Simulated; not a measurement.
Li2+, 1 electrons, occupied as 1s0.5 2p0.5 (fractional occupations, a model configuration). All-electron calculation, scalar-relativistic Kohn-Sham, BP86, spin-polarised, spherical densities, finite nucleus; open shells are filled with parallel spins first; Fermi nuclear charge, rms radius 2.444 fm. Program: a radial shooting solver on a logarithmic mesh with Libxc functionals.

Unscreened Slater integrals over Kohn-Sham orbitals (cm^-1). They are taken over the spin-up orbitals.

\begin{tabular}{lr}
integral & value \\ \hline
F0(2p,2p) & 110030 \\
F2(2p,2p) & 52879 \\
F0(2p,1s) & 148710 \\
G1(2p,1s) & 26741 \\
F0(1s,1s) & 421600 \\
\end{tabular}

Derived for the open shells (J is the average intra-shell exchange parameter used in DFT+U). 2p: J = F2/5 = 10580 cm^-1.

Timing: the calculation behind this needed 0.04 s (wall time) on one thread (processor not recorded).
